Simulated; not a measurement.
# Cost against result

Saddle point of C$_{3}$H$_{10}$AlCl, closed shell (C₃H₉Al ([CH3][Al]([CH3])[CH3]) + HCl → C₂H₆AlCl ([CH3][Al]([CH3])[Cl]) + CH₄; bonds formed: Al1–Cl6, C2–H5; bonds broken: Al1–C2, H5–Cl6), PBE0-D4/def2-TZVP structure:

| atom | x (Å) | y (Å) | z (Å) |
| --- | --- | --- | --- |
| Al1 | -0.1732 | 0.0534 | -0.1252 |
| C2 | 1.4108 | -0.4907 | 1.0250 |
| C3 | 0.0470 | -0.2993 | -2.0317 |
| C4 | -1.8847 | 0.1145 | 0.8106 |
| H5 | 1.2581 | 1.2113 | 0.6889 |
| Cl6 | 0.7821 | 2.4107 | 0.1882 |
| H7 | 1.4589 | -0.2026 | 2.0789 |
| H8 | 2.4179 | -0.4563 | 0.6000 |
| H9 | 1.1400 | -1.5588 | 1.0379 |
| H10 | -0.1126 | -1.3606 | -2.2521 |
| H11 | -0.6729 | 0.2623 | -2.6338 |
| H12 | 1.0488 | -0.0425 | -2.3853 |
| H13 | -2.6158 | 0.7265 | 0.2742 |
| H14 | -1.7888 | 0.5211 | 1.8212 |
| H15 | -2.3155 | -0.8889 | 0.9032 |

Barriers are electronic and count from the start structure reached by relaxing down the imaginary mode.

Computed with an electronic-structure code (basis: as named in each row); correlated methods freeze the cores. B3LYP uses VWN-RPA correlation. Extrapolation: Hartree–Fock as exp(−7.88 √X), correlation as X^−2.97.

Times are rough, for one single point on 8 threads of a shared host (Arm Neoverse V1).

The estimate by CCSD(T) at an estimated basis limit (MP2 extrapolated from triple and quadruple zeta, plus CCSD(T) − MP2 in triple zeta) is 24.3 kJ/mol.

| method | basis | time (s) | barrier (kJ/mol) | method less estimate |
| --- | --- | --- | --- | --- |
| HF | STO-3G | under 1 | 69.8 | 45.5 |
| PBE-D4 | STO-3G | under 1 | -9.6 | -33.9 |
| SPW92 | def2-SVP | under 1 | -17.2 | -41.5 |
| B3LYP-D4 | 6-31G | under 1 | 21.6 | -2.7 |
| PBE-D4 | def2-SVP | under 1 | -0.9 | -25.2 |
| PBE0-D4 | def2-SVP | under 1 | 9.4 | -14.9 |
| SPW92 | def2-TZVPP | 1 | -12.9 | -37.1 |
| PBE-D4 | def2-TZVPP | 2 | 2.0 | -22.3 |
| BLYP-D4 | def2-TZVPP | 2 | 12.6 | -11.7 |
| B3LYP-D4 | def2-TZVPP | 3 | 18.5 | -5.7 |
| BHLYP-D4 | def2-TZVPP | 3 | 29.1 | 4.8 |
| PBE0-D4 | def2-TZVPP | 3 | 10.5 | -13.8 |
| CAM-B3LYP-D4 | def2-TZVPP | 3 | 22.5 | -1.8 |
| wB97M-V | def2-SVP | 4 | 20.3 | -4.0 |
| r2SCAN-D4 | def2-TZVPP | 4 | 6.0 | -18.3 |
| r2SCAN0-D4 | def2-TZVPP | 4 | 12.8 | -11.5 |
| B2PLYP | def2-TZVPP | 6 | 22.1 | -2.2 |
| RPA on PBE | def2-TZVPP | 6 | 29.8 | 5.5 |
| PBE-QIDH | def2-TZVPP | 6 | 17.8 | -6.5 |
| CCSD(T) | def2-SVP | 6 | 33.1 | 8.8 |
| wB97X-V | def2-TZVPP | 7 | 23.8 | -0.5 |
| B97M-V | def2-TZVPP | 8 | 20.1 | -4.2 |
| wB97M-V | def2-TZVPP | 8 | 22.8 | -1.5 |
| MP2 | def2-QZVPP | 38 | 19.4 | -4.9 |
| CCSD(T) | def2-TZVPP | 250 | 26.2 | 1.9 |

All methods are single points on the PBE0-D4 structures; a negative value means that the method puts the saddle structure below the start.

No T1 diagnostic of these runs exceeds 0.010.

Hydrogen chloride, the by-product of chloride precursors, can attack films and sites by steps of this kind.

Labels in which every atom is bracketed show which atoms are joined, not bond orders.
